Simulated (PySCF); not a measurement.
Cartesian coordinates (Å):
```xyz
19

Zn    -0.2202     0.2579    -0.0125
N      0.9206     1.5544    -0.5694
C      0.7787     2.9404    -0.1803
C      1.8406     1.3577    -1.6688
H      1.7588     3.3863     0.1324
H      0.3877     3.5963    -1.0042
H      0.0853     3.0497     0.6806
H      1.5360     1.8978    -2.6054
H      2.8704     1.7250    -1.4197
H      1.9362     0.2821    -1.9293
N     -1.2510    -1.1237     0.5541
C     -2.5768    -1.3742     0.0324
C     -0.9599    -1.8650     1.7623
H     -2.7309    -2.4588    -0.2069
H     -3.3968    -1.0946     0.7475
H     -2.7557    -0.8082    -0.9064
H     -1.6603    -1.6288     2.6081
H     -1.0334    -2.9719     1.5985
H      0.0698    -1.6602     2.1249
```
Charge 0, multiplicity 1.

### Question
What is the computed dipole moment, charge on the central atom (meta-Löwdin), total energy, LUMO and HOMO (TPSSh-D3(BJ)/def2-TZVP // BP86-D3(BJ)/def2-SVP (PySCF))?

### Answer

The dipole moment is 0.052 e·Å and the charge on the central atom (meta-Löwdin) is 1.12 e. The total energy is -2048.6534 Ha. The LUMO is -0.58 eV and the HOMO is -5.05 eV.
